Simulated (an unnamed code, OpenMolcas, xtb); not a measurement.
## C3H3BN2 (SMILES CB(C#N)C#N): methods side by side

C3H3BN2: 9 atoms, total charge 0, spin state singlet. As SMILES, `CB(C#N)C#N`. The coordinates come from a PBE0-D4/def2-TZVP relaxation.

Quantity: the HOMO–LUMO gap, in eV. The values are calculated.

```json
{"level": "GFN1-xTB", "kind": "semi-empirical", "program": "xtb", "value (eV)": "3.42"}
{"level": "HF/def2-SVP", "kind": "Hartree–Fock", "program": "OpenMolcas", "value (eV)": "13.49"}
{"level": "SVWN5/def2-SVP", "kind": "LDA", "program": "OpenMolcas", "value (eV)": "4.04"}
{"level": "revPBE/def2-SVP", "kind": "GGA", "program": "unnamed code", "value (eV)": "4.17", "CPU time": "3 s"}
{"level": "r2SCAN/def2-SVP", "kind": "meta-GGA", "program": "OpenMolcas", "value (eV)": "4.67"}
{"level": "BHLYP/def2-SVP", "kind": "global hybrid", "program": "unnamed code", "value (eV)": "8.83", "CPU time": "4.6 s"}
{"level": "CAM-B3LYP/def2-SVP", "kind": "range-separated hybrid", "program": "unnamed code", "value (eV)": "9.05", "CPU time": "4.4 s"}
{"level": "B2PLYP/def2-SVP", "kind": "double hybrid", "program": "unnamed code", "value (eV)": "9.11", "CPU time": "5.5 s"}
```

The values span 3.42 to 13.49 eV. Orbital gaps aren't excitation energies, and those of double hybrids come from the SCF part alone; they tend to grow with the share of exact exchange. CPU times are rough (shared hosts, several kinds of processor).

Hardware used for the timed runs behind this: one thread of AMD EPYC 9R45 (Zen 5) or Intel Xeon Platinum 8259CL (Skylake/Cascade Lake). The machines were shared, and the unnamed code was a development build.
